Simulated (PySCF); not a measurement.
Ground-state electric properties of a mixed set of molecules.

All values: CAM-B3LYP/def2-SVPD (PySCF) at PBE0-D3(BJ)/def2-SVP geometries, gas phase, one conformer each. Core orbitals are frozen in the response; Δα² is half the sum of the squared differences of the principal polarisabilities. Atoms past krypton carry effective core potentials.

**Question.** Rank by HOMO–LUMO gap, highest first.
A. `C1=NCCCC1`
B. `[F][BiH2]`
C. `C#CC[C@H](C)N`
D. `C#C/C(C=C)=C(/C)C#N`
E. `[SiH3][SiH2]N1CCCC1`
F. `CC(C)(C#N)C`

**Answer.** F (11.68 eV), C (9.76 eV), A (9.26 eV), E (8.74 eV), B (8.51 eV), D (6.78 eV).

**Question.** Rank by dipole moment, lowest first.
A. `[CH3:1][Si:2]([CH3:3])([CH3:4])[O:5][c:6]1[cH:7][cH:8][o:9][cH:10]1` with Si2–O5–C6–C7 -5°
B. `[CH:1]#[C:2]/[C:3]([CH:4]=[CH2:5])=[C:6](/[CH3:7])[C:8]#[N:9]` with C2–C3–C4–C5 0°
C. BiH2F (`[H][Bi]([H])[F]`)
D. `CC(C)(C)C#N`
E. `[CH:1]#[C:2][CH2:3][C@H:4]([CH3:5])[NH2:6]` with C2–C3–C4–C5 -177°, C3–C4–N6–H -57° and -174°

**Answer.** E (1.24 D), A (2.15 D), C (3.68 D), D (4.17 D), B (4.41 D).

**Question.** Rank by HOMO energy, highest first.
A. `C[Si](C)(C)Oc1ccoc1`
B. `[H][Bi]([H])[F]`
C. `C1=NCCCC1`
D. `C#CC[C@H](C)N`
E. `C1CCCN1[SiH2][SiH3]`
F. `CC(C)(C)C#N`

**Answer.** A (-7.39 eV), E (-7.70 eV), C (-8.17 eV), D (-8.46 eV), B (-9.38 eV), F (-10.66 eV).

All values together:

```tsv
SMILES	formula	μ (D)	HOMO (eV)	LUMO (eV)	α (Å³)	Δα (Å³)	electrons	α per electron (Å³)	ΔSCF removal energy (eV)
C#C/C(C=C)=C(/C)C#N	C8H7N	4.41	-8.21	-1.43	15.97	11.69	62	0.258	8.83
[SiH3][SiH2]N1CCCC1	C4H13NSi2	1.30	-7.70	1.04	16.60	4.45	72	0.231	8.19
[H][Bi]([H])[F]	BiFH2	3.68	-9.38	-0.87	6.91	0.86	94	0.074	10.59
C#CC[C@H](C)N	C5H9N	1.24	-8.46	1.30	10.20	4.37	46	0.222	–
C1=NCCCC1	C5H9N	2.26	-8.17	1.08	9.51	2.84	46	0.207	8.96
C[Si](C)(C)Oc1ccoc1	C7H12O2Si	2.15	-7.39	1.04	16.47	4.94	84	0.196	8.08
CC(C)(C)C#N	C5H9N	4.17	-10.66	1.02	9.52	1.79	46	0.207	11.59
```

Conformers: `[CH:1]#[C:2]/[C:3]([CH:4]=[CH2:5])=[C:6](/[CH3:7])[C:8]#[N:9]` with C2–C3–C4–C5 0°; `[SiH3:1][SiH2:2][N:3]1[CH2:4][CH2:5][CH2:6][CH2:7]1` with Si1–Si2–N3–C4 164°, Si2–N3–C4–C5 -159°, N3–C4–C5–C6 -23°, C4–C5–C6–C7 -1°, C5–C6–C7–N3 24°; `[CH:1]#[C:2][CH2:3][C@H:4]([CH3:5])[NH2:6]` with C2–C3–C4–C5 -177°, C3–C4–N6–H -57° and -174°; `[CH:1]1=[N:2][CH2:3][CH2:4][CH2:5][CH2:6]1` with C1–N2–C3–C4 15°, N2–C3–C4–C5 -45°, C3–C4–C5–C6 58°, C4–C5–C6–C1 -42°; `[CH3:1][Si:2]([CH3:3])([CH3:4])[O:5][c:6]1[cH:7][cH:8][o:9][cH:10]1` with Si2–O5–C6–C7 -5°.

A dash marks a removal energy that wasn't run or isn't settled.

**Question.** By how much does the ΔSCF value exceed −ε(HOMO) over the species that have both?

**Answer.** By 0.48 to 1.20 eV, 0.79 eV on average, over 6 species.

Timing: 7 timed runs behind this (TDDFT CAM-B3LYP/def2-SVPD; inputs of 4 to 22 atoms) needed 9.7 s to 7.3 min of wall time each (median 2.1 min), on one thread (processor not recorded).
